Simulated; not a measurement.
Molecular dynamics of BFH3NO

Input file:

```yaml
crystal:
  periodic: [false, false, false]
  atoms:
    - { symbol: B, position_ang: [-0.5999, 0.6154, 0.4518] }
    - { symbol: "N", position_ang: [0.5566, -0.5987, -0.21] }
    - { symbol: O, position_ang: [-0.9334, 1.0623, -0.6956] }
    - { symbol: H, position_ang: [-0.0976, 0.1747, -1.0938] }
    - { symbol: F, position_ang: [-0.8191, 0.7766, 1.7247] }
    - { symbol: H, position_ang: [1.5439, -0.4478, -0.0564] }
    - { symbol: H, position_ang: [0.3494, -1.5825, -0.1207] }
magnetization:
  spin_polarized: true
basis:
  gaussian: { orbitals: "6-31G*" }
hamiltonian:
  xc: b3lyp
md:
  timestep: 0.5
  n_steps: 150
  ensemble: nve
  temperature: 300.0
  initial_velocities: maxwell_boltzmann
  seed: 17534
```

Launched with:

```bash
$ dft run input.yaml --threads 1 --pin off --max-ram 2048MiB --backend cpu --events-out ev --progress --plain --runs-dir out
```

It starts from a rough guess of a transition structure, not a stationary point.

Output, in part (one step line in 3, the closing report, with atoms numbered from 0):

```
md step     0: t =     0.00 fs  T =   300.0 K  F+E_penalty+E_count = -6980.68194845 eV  E_kin = 0.193890 eV  conserved = -6980.48805845 eV  (27 SCF iters)
md step     3: t =     1.50 fs  T =   211.0 K  F+E_penalty+E_count = -6980.62236038 eV  E_kin = 0.136363 eV  conserved = -6980.48599725 eV  (29 SCF iters)
md step     6: t =     3.00 fs  T =   320.6 K  F+E_penalty+E_count = -6980.69457910 eV  E_kin = 0.207224 eV  conserved = -6980.48735547 eV  (29 SCF iters)
md step     9: t =     4.50 fs  T =   440.4 K  F+E_penalty+E_count = -6980.77271628 eV  E_kin = 0.284641 eV  conserved = -6980.48807561 eV  (29 SCF iters)
md step    12: t =     6.00 fs  T =   417.3 K  F+E_penalty+E_count = -6980.75627765 eV  E_kin = 0.269687 eV  conserved = -6980.48659070 eV  (28 SCF iters)
md step    15: t =     7.50 fs  T =   497.7 K  F+E_penalty+E_count = -6980.80824123 eV  E_kin = 0.321646 eV  conserved = -6980.48659509 eV  (27 SCF iters)
md step    18: t =     9.00 fs  T =   687.7 K  F+E_penalty+E_count = -6980.93228234 eV  E_kin = 0.444444 eV  conserved = -6980.48783877 eV  (28 SCF iters)
md step    21: t =    10.50 fs  T =   816.0 K  F+E_penalty+E_count = -6981.01369353 eV  E_kin = 0.527399 eV  conserved = -6980.48629438 eV  (28 SCF iters)
md step    24: t =    12.00 fs  T =  1170.9 K  F+E_penalty+E_count = -6981.24291255 eV  E_kin = 0.756780 eV  conserved = -6980.48613207 eV  (27 SCF iters)
md step    27: t =    13.50 fs  T =  1747.9 K  F+E_penalty+E_count = -6981.61959872 eV  E_kin = 1.129679 eV  conserved = -6980.48991991 eV  (27 SCF iters)
md step    30: t =    15.00 fs  T =  2001.3 K  F+E_penalty+E_count = -6981.78117257 eV  E_kin = 1.293454 eV  conserved = -6980.48771807 eV  (27 SCF iters)
md step    33: t =    16.50 fs  T =  2153.7 K  F+E_penalty+E_count = -6981.88111190 eV  E_kin = 1.391958 eV  conserved = -6980.48915346 eV  (26 SCF iters)
md step    36: t =    18.00 fs  T =  2089.5 K  F+E_penalty+E_count = -6981.83996929 eV  E_kin = 1.350446 eV  conserved = -6980.48952279 eV  (26 SCF iters)
md step    39: t =    19.50 fs  T =  1797.7 K  F+E_penalty+E_count = -6981.64881124 eV  E_kin = 1.161847 eV  conserved = -6980.48696406 eV  (28 SCF iters)
md step    42: t =    21.00 fs  T =  1805.1 K  F+E_penalty+E_count = -6981.65253535 eV  E_kin = 1.166636 eV  conserved = -6980.48589899 eV  (27 SCF iters)
md step    45: t =    22.50 fs  T =  2175.6 K  F+E_penalty+E_count = -6981.89746044 eV  E_kin = 1.406110 eV  conserved = -6980.49135008 eV  (26 SCF iters)
md step    48: t =    24.00 fs  T =  2130.1 K  F+E_penalty+E_count = -6981.86301364 eV  E_kin = 1.376669 eV  conserved = -6980.48634429 eV  (26 SCF iters)
md step    51: t =    25.50 fs  T =  2310.6 K  F+E_penalty+E_count = -6981.98192101 eV  E_kin = 1.493333 eV  conserved = -6980.48858805 eV  (26 SCF iters)
md step    54: t =    27.00 fs  T =  2548.6 K  F+E_penalty+E_count = -6982.13642148 eV  E_kin = 1.647165 eV  conserved = -6980.48925654 eV  (25 SCF iters)
md step    57: t =    28.50 fs  T =  2563.2 K  F+E_penalty+E_count = -6982.14423022 eV  E_kin = 1.656600 eV  conserved = -6980.48762994 eV  (26 SCF iters)
md step    60: t =    30.00 fs  T =  2636.1 K  F+E_penalty+E_count = -6982.19153256 eV  E_kin = 1.703683 eV  conserved = -6980.48784939 eV  (25 SCF iters)
md step    63: t =    31.50 fs  T =  2652.1 K  F+E_penalty+E_count = -6982.20386853 eV  E_kin = 1.714031 eV  conserved = -6980.48983756 eV  (25 SCF iters)
md step    66: t =    33.00 fs  T =  2533.4 K  F+E_penalty+E_count = -6982.12387745 eV  E_kin = 1.637337 eV  conserved = -6980.48654092 eV  (27 SCF iters)
md step    69: t =    34.50 fs  T =  2609.9 K  F+E_penalty+E_count = -6982.17726265 eV  E_kin = 1.686796 eV  conserved = -6980.49046691 eV  (26 SCF iters)
md step    72: t =    36.00 fs  T =  2418.0 K  F+E_penalty+E_count = -6982.04997474 eV  E_kin = 1.562727 eV  conserved = -6980.48724775 eV  (26 SCF iters)
md step    75: t =    37.50 fs  T =  2357.6 K  F+E_penalty+E_count = -6982.01166055 eV  E_kin = 1.523723 eV  conserved = -6980.48793798 eV  (27 SCF iters)
md step    78: t =    39.00 fs  T =  2326.5 K  F+E_penalty+E_count = -6981.99336470 eV  E_kin = 1.503621 eV  conserved = -6980.48974377 eV  (25 SCF iters)
md step    81: t =    40.50 fs  T =  1973.3 K  F+E_penalty+E_count = -6981.76387794 eV  E_kin = 1.275337 eV  conserved = -6980.48854075 eV  (26 SCF iters)
md step    84: t =    42.00 fs  T =  1559.1 K  F+E_penalty+E_count = -6981.49433663 eV  E_kin = 1.007628 eV  conserved = -6980.48670844 eV  (27 SCF iters)
md step    87: t =    43.50 fs  T =  1326.6 K  F+E_penalty+E_count = -6981.34677331 eV  E_kin = 0.857373 eV  conserved = -6980.48940080 eV  (28 SCF iters)
md step    90: t =    45.00 fs  T =   964.4 K  F+E_penalty+E_count = -6981.10961450 eV  E_kin = 0.623309 eV  conserved = -6980.48630564 eV  (28 SCF iters)
md step    93: t =    46.50 fs  T =   914.3 K  F+E_penalty+E_count = -6981.07715705 eV  E_kin = 0.590884 eV  conserved = -6980.48627275 eV  (27 SCF iters)
md step    96: t =    48.00 fs  T =  1182.4 K  F+E_penalty+E_count = -6981.25340629 eV  E_kin = 0.764179 eV  conserved = -6980.48922697 eV  (28 SCF iters)
md step    99: t =    49.50 fs  T =  1262.3 K  F+E_penalty+E_count = -6981.30391898 eV  E_kin = 0.815853 eV  conserved = -6980.48806610 eV  (26 SCF iters)
md step   102: t =    51.00 fs  T =  1368.7 K  F+E_penalty+E_count = -6981.37116748 eV  E_kin = 0.884608 eV  conserved = -6980.48655957 eV  (27 SCF iters)
md step   105: t =    52.50 fs  T =  1620.5 K  F+E_penalty+E_count = -6981.53834832 eV  E_kin = 1.047349 eV  conserved = -6980.49099930 eV  (26 SCF iters)
md step   108: t =    54.00 fs  T =  1421.2 K  F+E_penalty+E_count = -6981.40586321 eV  E_kin = 0.918522 eV  conserved = -6980.48734074 eV  (26 SCF iters)
md step   111: t =    55.50 fs  T =  1318.7 K  F+E_penalty+E_count = -6981.33848308 eV  E_kin = 0.852245 eV  conserved = -6980.48623831 eV  (27 SCF iters)
md step   114: t =    57.00 fs  T =  1524.8 K  F+E_penalty+E_count = -6981.47561259 eV  E_kin = 0.985474 eV  conserved = -6980.49013866 eV  (26 SCF iters)
md step   117: t =    58.50 fs  T =  1395.1 K  F+E_penalty+E_count = -6981.39026875 eV  E_kin = 0.901657 eV  conserved = -6980.48861132 eV  (26 SCF iters)
md step   120: t =    60.00 fs  T =  1362.3 K  F+E_penalty+E_count = -6981.36536626 eV  E_kin = 0.880436 eV  conserved = -6980.48493064 eV  (26 SCF iters)
md step   123: t =    61.50 fs  T =  1842.8 K  F+E_penalty+E_count = -6981.68234416 eV  E_kin = 1.191015 eV  conserved = -6980.49132925 eV  (26 SCF iters)
md step   126: t =    63.00 fs  T =  1910.4 K  F+E_penalty+E_count = -6981.72150819 eV  E_kin = 1.234698 eV  conserved = -6980.48681006 eV  (27 SCF iters)
md step   129: t =    64.50 fs  T =  2168.2 K  F+E_penalty+E_count = -6981.88794039 eV  E_kin = 1.401277 eV  conserved = -6980.48666377 eV  (27 SCF iters)
md step   132: t =    66.00 fs  T =  2647.4 K  F+E_penalty+E_count = -6982.20205844 eV  E_kin = 1.710993 eV  conserved = -6980.49106525 eV  (25 SCF iters)
md step   135: t =    67.50 fs  T =  2663.0 K  F+E_penalty+E_count = -6982.20804254 eV  E_kin = 1.721082 eV  conserved = -6980.48696055 eV  (26 SCF iters)
md step   138: t =    69.00 fs  T =  2783.0 K  F+E_penalty+E_count = -6982.28661564 eV  E_kin = 1.798655 eV  conserved = -6980.48796048 eV  (26 SCF iters)
md step   141: t =    70.50 fs  T =  2924.5 K  F+E_penalty+E_count = -6982.38096712 eV  E_kin = 1.890109 eV  conserved = -6980.49085857 eV  (27 SCF iters)
md step   144: t =    72.00 fs  T =  2637.6 K  F+E_penalty+E_count = -6982.19193613 eV  E_kin = 1.704673 eV  conserved = -6980.48726296 eV  (28 SCF iters)
md step   147: t =    73.50 fs  T =  2549.1 K  F+E_penalty+E_count = -6982.13424182 eV  E_kin = 1.647496 eV  conserved = -6980.48674554 eV  (27 SCF iters)
md step   150: t =    75.00 fs  T =  2755.9 K  F+E_penalty+E_count = -6982.27177791 eV  E_kin = 1.781159 eV  conserved = -6980.49061875 eV  (27 SCF iters)
Total energy: -6982.27193094 eV, -256.5937607083 hartree
Atom 0 at    -0.425452     0.407823     0.422971 Å, force    -0.930360     2.099744    -3.399090 eV/Å
Atom 1 at     0.422023    -0.633560    -0.108198 Å, force     2.025445    -0.972077     3.144933 eV/Å
Atom 2 at    -1.015244     1.141979    -0.676638 Å, force     0.355028    -1.977598     1.145916 eV/Å
Atom 3 at    -0.971778     0.411797    -1.355037 Å, force    -0.204306     1.347868     0.329834 eV/Å
Atom 4 at    -0.714021     0.808490     1.655130 Å, force     0.343675    -0.650918     0.044251 eV/Å
Atom 5 at     0.898891    -1.117466     0.722028 Å, force    -0.624283     0.389450    -1.716643 eV/Å
Atom 6 at     1.186369    -0.305138    -0.733093 Å, force    -0.965200    -0.236469     0.450799 eV/Å
Dipole moment:     0.465409    -0.368218    -0.110815 e Å
```

The run went to its last step. The conserved energy stayed within 0.68 meV per atom of its start (net change -0.37 meV per atom), so the integration is sound. The kinetic energy rose, since the run started high on the potential surface and went downhill. A run of 0.075 ps of so small a system gives no equilibrium averages. The orbitals were unrestricted but ended closed-shell.

The planned step would form N2–H4 and break B1–N2, O3–H4. These pairs go: N2–H4 1.34 → 2.14 Å, B1–N2 1.80 → 1.44 Å, O3–H4 1.28 → 1.00 Å. In the last frame they stand as before the step (other bonds may differ from the relaxed reactants and products). It ends as one piece, BFH3NO. Pairs count as bonded within 1.25 times the sum of covalent radii (0.12 Å more for H–H).

Last frame:

```xyz
7
Properties=species:S:1:pos:R:3
B -0.425 0.408 0.423
N 0.422 -0.634 -0.108
O -1.015 1.142 -0.677
H -0.972 0.412 -1.355
F -0.714 0.808 1.655
H 0.899 -1.117 0.722
H 1.186 -0.305 -0.733
```

Time of the run: 6.4 min on 1 thread of Arm Neoverse V1 (shared host), peak memory 0.15 GiB.
